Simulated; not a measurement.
An input meant for AlMe2(OH) (C2H7AlO) (charge 0, singlet).

```yaml
crystal:
  periodic: [false, false, false]
  atoms:
    - {symbol: Al, position_ang: [-0.334677, -0.578472, 0.214946]}
    - {symbol: C, position_ang: [3.328484, -0.797064, -0.337210]}
    - {symbol: C, position_ang: [-2.340645, 2.502652, -0.289071]}
    - {symbol: O, position_ang: [-1.858751, -3.209211, 1.184843]}
    - {symbol: H, position_ang: [4.217307, 1.070054, -0.685149]}
    - {symbol: H, position_ang: [3.753854, -2.011818, -1.998088]}
    - {symbol: H, position_ang: [4.298523, -1.680198, 1.301349]}
    - {symbol: H, position_ang: [-3.089544, 3.205724, 1.543774]}
    - {symbol: H, position_ang: [-4.012041, 2.135885, -1.505018]}
    - {symbol: H, position_ang: [-1.241765, 4.063623, -1.156746]}
    - {symbol: H, position_ang: [-2.720726, -4.701155, 1.726389]}
basis:
  gaussian: {orbitals: def2-mTZVP, fitting: {mean_field: cc-pVTZ-jkfit}}
magnetization: {spin_polarized: true, initial_magnetization: 0}
hamiltonian: {xc: {name: HSE06}, dispersion: d3bj}
scf: {omitted_lower_state_checks: [starts]}
```

```sh
$ dft run in.yaml --threads 2 --pin off --events-out ev --progress --plain --max-ram 4352MiB
```

It prints (some lines left out):

```
Functional definition: HSE06
568 factors; integrals over basis functions are off by at most 3.1e-1 eV
568 factors; integrals over basis functions are off by at most 1.9e-7 eV
mean field evaluation 1: about -10773.2829 eV, gradient 5.5e1 eV
mean field evaluation 2: about -10491.1565 eV, gradient 1.2e2 eV
mean field evaluation 4: about -10784.7337 eV, gradient 2.3e1 eV
mean field evaluation 8: about -10784.7337 eV, gradient 2.3e1 eV
mean field evaluation 16: about -10789.0537 eV, gradient 5.3e-1 eV
mean field evaluation 32: about -10791.4661 eV, gradient 4.7e-3 eV
mean field -10791.46659074 eV, -396.5790824909 hartree, gradient 5.0e-6 eV, S^2 3.579550; 0 other end points of the search recorded, 0 dependent functions left out
reference -10791.46666687 eV, -396.5790852888 hartree; 20, 20 occupied and 85, 85 virtual orbitals, 568 factors
Total energy: -10791.60691880 eV, -396.5842394521 hartree
Checks for a lower state left out: starts
```

In this input the coordinates are in bohr but typed as ångström. Self-consistency was reached. The result belongs to that input, not to the species as meant.

HSE06 is defined as in plane-wave codes, on full-range PBE exchange. The unrestricted singlet has broken spin symmetry (⟨S²⟩ up to 3.58).

The run behind this (11 atoms in its input) took 14 s of wall time on 2 threads of Arm Neoverse V1. The host was shared, so the time is rough. The program was a development build.
